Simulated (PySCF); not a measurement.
Telling isomers of C7H9PSi apart by NMR

Method: GFN2-xTB geometry, PBE0/pcSseg-1 with gauge-including orbitals, in PySCF 2.14 (one averaged value for each set of equivalent atoms, gas phase, single conformer, no relativistic terms).

Chemical shifts δ = σref − σ; ¹H (31.72 ppm), ¹³C (186.93 ppm) against TMS, all at this level. Splittings of carbon signals by F and P are missing where no couplings were computed. Where no couplings were computed, multiplicities follow the n + 1 count of equivalent neighbours, and m marks all less simple cases (inequivalent or close neighbours, rings, F or P nearby). Shifts are as computed. Against solution values, carbons near 30 ppm lie about +3 ppm off and those near 130 ppm about +5 ppm. Of 1211 compounds with measured shifts, 218 miss one by over three times the rms of a fit or turn the order of signals round; such compounds aren't used in these exercises.

(1) Tabulate the signals of `C#Cp1c(C)ccc1[SiH3]`, `C=Cc1cc([SiH3])ccp1` and their relative energies.

(2) What is the quickest way to tell C#Cp1c(C)ccc1[SiH3] from C=Cc1cc([SiH3])ccp1?

Results:

(1) 
| SMILES | carbon types | δC | δH | E rel. (kcal/mol) |
| --- | --- | --- | --- | --- |
| C#Cp1c(C)ccc1[SiH3] | 3×C 3×CH 1×CH3 | 171.8, 159.3, 147.5, 143.0, 102.0, 81.3, 19.9 | 7.41 (m, 1H), 6.89 (m, 1H), 4.49 (m, 3H), 2.54 (m, 1H), 2.51 (m, 3H) | 39.2 |
| C=Cc1cc([SiH3])ccp1 | 2×C 4×CH 1×CH2 | 176.4, 163.4, 148.5, 146.6, 143.5, 137.9, 121.5 | 9.19 (m, 1H), 8.05 (m, 1H), 7.85 (m, 1H), 7.42 (m, 1H), 6.95 (m, 1H), 5.64 (m, 1H), 4.59 (s, 3H) | 0.0 |

Energies are electronic energies at PBE0/pcSseg-1 on these geometries, without zero-point or thermal terms, each for the one conformer computed, which needn't be the lowest.

(2) Both give the same number of carbon signals, but DEPT or the intensities differ. The first has a methyl carbon on an unsaturated ring (CH3) at 19.9 ppm, the second a terminal =CH2 carbon at 121.5 ppm. Their most deshielded carbons lie at 171.8 and 176.4 ppm. In the proton spectra the most deshielded non-exchanging signals are 7.41 (m, 1H) and 9.19 (m, 1H).

Cost: of two timed runs behind this (PBE0/pcSseg-1 NMR shielding; inputs of 18 atoms), the shorter took 41 s of wall time and the longer 91 s, on one thread of AMD EPYC (where recorded). Some hosts were shared with other jobs, which can slow a run.
